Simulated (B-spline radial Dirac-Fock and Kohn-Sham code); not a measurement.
Model: Dirac-Fock energy differences between relaxed states, corrected for Breit and QED terms. Program: a radial finite-basis atomic code. Free neutral atoms.

Task: Order these X-ray lines by photon energy, lowest first.
A. Er Lβ4
B. Eu Lβ4
C. Nd Lγ1
D. Fe Kβ1
E. Pd Lγ2
F. Fm Mγ

Result: E (3552.0 eV), F (4410.3 eV), B (6440.8 eV), C (6598.7 eV), D (7054.9 eV), A (7749.5 eV).

Values without a named source are computed, but for edge energies of neutral atoms, which are taken from tables.
